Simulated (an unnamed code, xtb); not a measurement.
One start relaxed at several levels (xtb for GFN2-xTB, else the unnamed code in def2-TZVP; the unnamed code runs restricted): TiF3Cl, start shape: seesaw, trans Cl/F.

```xyz
5

Ti     0.3602    -0.2997    -0.0148
Cl     1.2166     1.5157     1.8960
F     -0.3491    -1.8032    -1.5974
F      0.2391     1.3888    -1.5647
F     -1.4668    -0.8016     1.2808
```
Charge 0, spin multiplicity 1.

Bonds are judged by distance (1.2 times the sum of covalent radii, 1.32 for bridging hydrogen, 1.5 where pieces are held stiffly; atoms across a flat four-ring of two O, N, S or halogen bridges, and doubly bridged s-block atoms, are not joined).

| level | first stationary point | lowering from it (kcal/mol) | final structure | point group | Cl–Ti bonds (Å) | F–Ti bonds (Å) | lowest mode (cm⁻¹) | rough cost (core-s, shared machine) |
|---|---|---|---|---|---|---|---|---|
| GFN2-xTB | minimum | 0.0 | same bonds, tetrahedral | C3v | 2.108 | 1.693 | 170 | - |
| PBE0-D3(BJ) | minimum | 0.0 | same bonds, tetrahedral | C3v | 2.175 | 1.736 | 159 | 300 |
